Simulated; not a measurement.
Bi, multiplicity 8 (a single atom with a higher spin typed on purpose: its ground state is a quartet, and with only five valence electrons outside the 5d shell, seven unpaired ones mean a highly excited state with an opened 5d shell) (core potentials on Bi).

Input for the program:
Input:
```yaml
crystal:
  periodic: [false, false, false]
  atoms:
    - {symbol: Bi, position_ang: [0.00000000, 0.00000000, 0.00000000]}
basis:
  gaussian:
    orbitals: def2-SV_P_.json
hamiltonian:
  xc: r2scan
magnetization: {spin_polarized: true, initial_magnetization: 7}
```
The basis file holds def2-SV(P) in the JSON format of the Basis Set Exchange.

**Question.** What is the computed total energy (unnamed code with R2SCAN/def2-SV(P))?

**Answer.** -212.7330 Eh

**Question.** What is the computed number of basis functions (R2SCAN/def2-SV(P))?

**Answer.** 26
